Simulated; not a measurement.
Neutral roentgenium inside a hard spherical wall (all orbitals vanish at R), configuration held at [Rn] 5f14 6d10 7s1 and not refilled when levels cross. All-electron calculation, scalar-relativistic Kohn-Sham, r2SCAN, spin-polarised, spherical densities, finite nucleus; open shells are filled with parallel spins first (spin-orbit coupling, left out, can overturn this in heavy ions); meta-GGA in the generalised Kohn-Sham scheme; Fermi nuclear charge, rms radius 6.05 fm (estimated from 0.836 A^(1/3) + 0.57 fm). Program: a radial shooting solver on a logarithmic mesh with Libxc functionals. Eigenvalues in eV for spin up, with the zero of energy where the potential of the charges vanishes at infinity; a dash marks a level that is unbound or too diffuse for the functional's potential to be trusted. A positive occupied level is held by the wall or, in an anion where self-interaction has pushed it up, behind a barrier. The pressure on the wall is -dE/dV.

| R (bohr) | E (hartree) | kinetic (hartree) | e(5f) | e(6p) | e(7s) | e(6d) | e(7p, empty) | e(7d, empty) | pressure (GPa) |
|---|---|---|---|---|---|---|---|---|---|
| free | -45787.0757 | 60120.121 | -63.988 | -57.392 | -9.055 | -6.772 | - | - | 0 |
| 20 | -45787.0757 | 60120.121 | -63.988 | -57.392 | -9.055 | -6.772 | - | - | < 0.0001 |
| 12 | -45787.0757 | 60120.121 | -63.988 | -57.392 | -9.054 | -6.772 | -0.490 | 2.615 | < 0.0001 |
| 10 | -45787.0757 | 60120.122 | -63.985 | -57.388 | -9.052 | -6.769 | -0.396 | 3.665 | 0.00118 |
| 8 | -45787.0750 | 60120.129 | -63.941 | -57.346 | -9.020 | -6.732 | -0.068 | 5.781 | 0.0378 |
| 4 | -45786.7127 | 60122.290 | -58.231 | -52.102 | -3.513 | -1.946 | 11.877 | 33.790 | 89.4 |
| 3.5 | -45786.2114 | 60124.785 | -53.705 | -48.145 | 1.862 | 2.041 | 21.289 | 49.864 | 292 |
| 3 | -45784.8982 | 60130.831 | -45.493 | -41.183 | 13.455 | 9.823 | 40.286 | 78.779 | 1080 |
| 2.5 | -45781.0418 | 60147.664 | -29.759 | -27.861 | 41.144 | 26.533 | 82.225 | 135.98 | 4870 |
| 2 | -45767.4988 | 60203.837 | 3.804 | 3.554 | 117.69 | 68.857 | 186.75 | 265.52 | 29200 |
| 1.5 | -45705.2697 | 60441.760 | 91.190 | 110.03 | 373.63 | 210.43 | 501.42 | 624.65 | 270000 |

Run times: 11 timed runs behind this took 0.28 to 0.31 s of wall time each (median 0.3 s), on one thread (processor not recorded).
